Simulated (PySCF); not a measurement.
## Exercise with solution: dipole moment from atomic charges

B(F)2(OH)(NH3) (BF2H4NO), SMILES N.FB(O)F (of its parts, which are bonded in the computed structure), neutral, multiplicity 1. Atoms are numbered in the order given.

```xyz
9

B      0.0213    -0.1948     0.0000
F      0.7624    -0.4388    -1.1451
F      0.7624    -0.4388     1.1451
O     -1.3113    -0.6542     0.0000
H     -1.3421    -1.6175     0.0000
N     -0.1850     1.4689     0.0000
H     -0.7114     1.7489     0.8303
H      0.7199     1.9439     0.0000
H     -0.7114     1.7489    -0.8303
```

Geometry: B3LYP-D3(BJ)/def2-SVP. Other conformers were not sampled.

Charges (e) from PySCF with M06-2X/def2-TZVP:

```json
[
 {"atom": "B1", "Mulliken": "0.506", "ESP fit": "1.029"},
 {"atom": "F2", "Mulliken": "-0.344", "ESP fit": "-0.457"},
 {"atom": "F3", "Mulliken": "-0.344", "ESP fit": "-0.457"},
 {"atom": "O4", "Mulliken": "-0.551", "ESP fit": "-0.820"},
 {"atom": "H5", "Mulliken": "0.331", "ESP fit": "0.414"},
 {"atom": "N6", "Mulliken": "-0.507", "ESP fit": "-0.875"},
 {"atom": "H7", "Mulliken": "0.304", "ESP fit": "0.392"},
 {"atom": "H8", "Mulliken": "0.300", "ESP fit": "0.384"},
 {"atom": "H9", "Mulliken": "0.304", "ESP fit": "0.392"}
]
```

The dipole moment of the full density is 4.49 D.

Q: What dipole moment does each set of point charges give, and which comes closer to that of the density?

A: 
μ = Σ q r, and 1 e Å = 4.8032 D.
Mulliken: Σ q r = (-0.358, 0.930, 0.000) e Å, |μ| = 4.79 D.
ESP fit: Σ q r = (-0.275, 0.900, 0.000) e Å, |μ| = 4.52 D.
ESP fit comes closer in size. Point charges leave out the atoms' own dipoles (lone pairs, polarised bonds); fits to the potential absorb them, partitions of the density don't.
